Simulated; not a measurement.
Exchange energies: the exact (Fock) value of the Kohn-Sham orbitals and density-functional approximations, as 100 (|E| - |E exact|)/|E exact|, negative where the magnitude is too small. Species: Cu [Ar] 3d10 4s1; Tl+ [Hg]; Og [Rn] 5f14 6d10 7s2 7p6. Calculated with a radial shooting solver on a logarithmic mesh with Libxc functionals: non-relativistic Kohn-Sham, LDA (Slater exchange, Perdew-Wang correlation), spin-polarised, spherical densities, point nucleus. Every spin shell is full or empty, so the densities are truly spherical. Functionals are evaluated on that one density, not self-consistently.

| functional | Cu | Tl+ | Og |
|---|---|---|---|
| exact (hartree) | -65.4876 | -351.778 | -645.651 |
| LDA | -5.60 | -3.76 | -3.22 |
| PBE | +0.08 | -0.33 | -0.35 |
| PBEsol | -2.25 | -1.77 | -1.57 |
| RPBE | +0.39 | -0.21 | -0.27 |
| PW86 | +0.69 | -0.38 | -0.54 |
| AM05 | -5.05 | -3.57 | -3.08 |
| G96 | +0.78 | +0.48 | +0.45 |
| EV93 | +0.72 | -0.50 | -0.63 |
| APBE | +1.00 | +0.26 | +0.14 |
| TPSS | +0.48 | -0.42 | -0.54 |
| revTPSS | -0.27 | -0.89 | -0.90 |
| MS2 | +0.09 | -0.65 | -0.71 |
| TASK | -2.39 | -1.80 | -1.60 |

Time and hardware: 3 timed runs behind this took 0.28 to 0.52 s of wall time each, on one thread (processor not recorded).
